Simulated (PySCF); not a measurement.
Cf⁶⁸⁺: ionisation energy

Cf⁶⁸⁺ [Ar] 3d10 4s2 (1S) → Cf⁶⁹⁺ [Ar] 3d10 4s1 (2S), as a difference of total energies. All numbers are calculated (PySCF 2.14, scalar relativity by spin-free X2C-1e, in an even-tempered Gaussian basis (17 s from 12 bohr⁻², ratio 2.5; 14 p from 16 bohr⁻², ratio 2.5; 7 d from 28 bohr⁻², ratio 2.5; 4 f from 69 bohr⁻², ratio 2.7; 4 g from 100 bohr⁻², ratio 2.7)). Correlated levels: outer shells: [Ne] frozen; virtual orbitals above 40 to 60 times the deepest correlated orbital energy dropped. The calculations carry no spin-orbit coupling.

```
                method  ionisation energy (eV)
                   UHF                  5424.2
                   LDA                  5435.8
                   PBE                  5437.8
                  PBE0                  5434.7
                r2SCAN                  5428.7
                M06-2X                  5431.9
                  BP86                  5436.6
    MP2 (outer shells)                  5427.2
SCS-MP2 (outer shells)                  5427.1
```

Question: How much does correlation contribute at MP2 (outer shells)?

Answer: 5427.2 − (5424.2) = 3.0 eV, measured against UHF.

Breit and QED terms and the two-electron picture change are absent.

For comparison: 5430 ± 50 eV (theoretical estimate listed by NIST; NIST Atomic Spectra Database, ionization energies).
